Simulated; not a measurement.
`[AlH2][N]1[CH2][AlH]1` and `C[N]1[CH2][AlH]1` differ in one atom or group.

PBE0-D4/def2-TZVP geometries, multiplicity 1.

```tsv
property	`[AlH2][N]1[CH2][AlH]1`
LUMO energy (PBE0/def2-TZVPP) / eV	-1.20
HOMO–LUMO gap (PBE/def2-TZVPP) / eV	3.43
HOMO energy (ωB97M-V/def2-TZVPP) / eV	-8.70
LUMO energy (ωB97M-V/def2-TZVPP) / eV	0.40
HOMO–LUMO gap (ωB97M-V/def2-TZVPP) / eV	9.10
LUMO energy (PBE/def2-TZVPP) / eV	-1.98
```

(1) What does the change do to each property? (Estimate.)

Answers

(1) The program gave:
```json
{"property": "LUMO energy (PBE0/def2-TZVPP) / eV", "`C[N]1[CH2][AlH]1`": "-0.76", "shift": "0.44"}
{"property": "HOMO–LUMO gap (PBE/def2-TZVPP) / eV", "`C[N]1[CH2][AlH]1`": "3.38", "shift": "-0.05"}
{"property": "HOMO energy (ωB97M-V/def2-TZVPP) / eV", "`C[N]1[CH2][AlH]1`": "-8.29", "shift": "0.41"}
{"property": "LUMO energy (ωB97M-V/def2-TZVPP) / eV", "`C[N]1[CH2][AlH]1`": "0.80", "shift": "0.40"}
{"property": "HOMO–LUMO gap (ωB97M-V/def2-TZVPP) / eV", "`C[N]1[CH2][AlH]1`": "9.09", "shift": "-0.01"}
{"property": "LUMO energy (PBE/def2-TZVPP) / eV", "`C[N]1[CH2][AlH]1`": "-1.50", "shift": "0.48"}
```

The zero-point energy changes by 64.1 kJ/mol with +3 modes.

Positive LUMOs are unbound, so they and the gaps depend on the basis.

Wall-clock times of runs on species here (9 to 10 atoms): PBE0-D4/def2-TZVPP single point (2 runs), 2.9 to 3.7 s each; B97M-V/def2-TZVPP single point (2 runs), 12 to 13 s each; PBE0-D4/def2-TZVP relaxation (2 runs), 29 to 30 s each; PBE0-D4/def2-TZVP vibrational analysis (2 runs), 2.3 min each. They ran on 2 threads of Arm Neoverse V2. The hosts were shared with other jobs. The program was a development build.
